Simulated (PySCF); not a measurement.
# Electric field gradients and quadrupole coupling constants

Species: C₆H₁₂O₂Si.
Geometry (GFN2-xTB, Å), atoms numbered from 1 in this order:
```xyz
21
C6H12O2Si angstrom
C     -3.3548    0.6459   -0.4104
C     -2.1345   -0.2484   -0.2571
O     -1.1187    0.4877    0.3827
C      0.0459   -0.2555    0.6846
C      0.8880    0.5495    1.6359
C      2.2077    0.5084    1.4962
Si     2.7031   -0.5582    0.0294
O      3.7769    0.0659   -1.0247
C      0.8883   -0.6277   -0.5476
H     -4.1556    0.1029   -0.9050
H     -3.6969    0.9761    0.5665
H     -3.0975    1.5213   -1.0002
H     -2.3846   -1.1385    0.3444
H     -1.7956   -0.5948   -1.2451
H     -0.2542   -1.1850    1.2068
H      0.3588    1.1101    2.3922
H      2.8585    1.0383    2.1739
H      3.3186   -1.8469    0.3158
H      3.6590    0.9303   -1.4115
H      0.7001    0.1230   -1.3174
H      0.5784   -1.5874   -0.9552
```

Field gradients from the PBE0/pcSseg-1 density (PySCF, non-relativistic), principal values in atomic units, ordered |Vxx| ≤ |Vyy| ≤ |Vzz|:

```json
{"atom": "O3", "Vxx": "0.0191", "Vyy": "1.9670", "Vzz": "-1.9861"}
{"atom": "O8", "Vxx": "-0.4243", "Vyy": "-1.0805", "Vzz": "1.5049"}
```

Task: Find the asymmetry η = (Vxx − Vyy)/Vzz and the couplings χ = eQV/h (234.96 MHz × Q in barn × V in au), with Q(17O) = −0.0256 b.

Result: 
```
atom     environment  nucleus     η  χzz (MHz)  χxx (MHz)  χyy (MHz)
  O3    ether oxygen      17O  0.98      11.95      -0.11     -11.83
  O8  silanol oxygen      17O  0.44      -9.05       2.55       6.50
```

At O3 η is above 0.9: Vyy and Vzz are nearly equal in size and opposite in sign, so a small change could swap them and flip the sign of χzz. The tensor is traceless: Vxx + Vyy + Vzz = 0.

Task: What is Vzz at O8 in SI units (1 au = 9.71736 × 10²¹ V/m²)?

Result: 1.5049 au = 14.623 × 10²¹ V/m².

Task: And the gradient at the other heavy atoms, for which no coupling is worked out here?

Result: 
```
atom                  environment  Vzz (au)     η
  C1                methyl carbon     0.066  0.41
  C2   sp3 carbon bound to oxygen     0.358  0.08
  C4   sp3 carbon bound to oxygen     0.329  0.24
  C5             alkene CH carbon     0.403  0.47
  C6             alkene CH carbon     0.356  0.31
 Si7         oxygen-bound silicon    -0.408  0.53
  C9  sp3 carbon bound to silicon    -0.112  0.87
```

Were the hydrogens deuterons (Q(2H) = 0.00286 b), χzz would run from 112 kHz (H18) to 342 kHz (H19).

Geometry: GFN2-xTB, one conformer, isolated molecule. GFN2-xTB bond lengths can be off by several hundredths of an ångström, more for odd bonds, and the gradients follow them. With a basis this small, the couplings can be 20 % off.

The run behind these numbers computed NMR shieldings as well. On one thread of an Arm Neoverse N1, no GPU (shared host), this took 1.7 min of wall time (with the writing of density and orbital grids) and 1.1 GiB of memory at its peak.
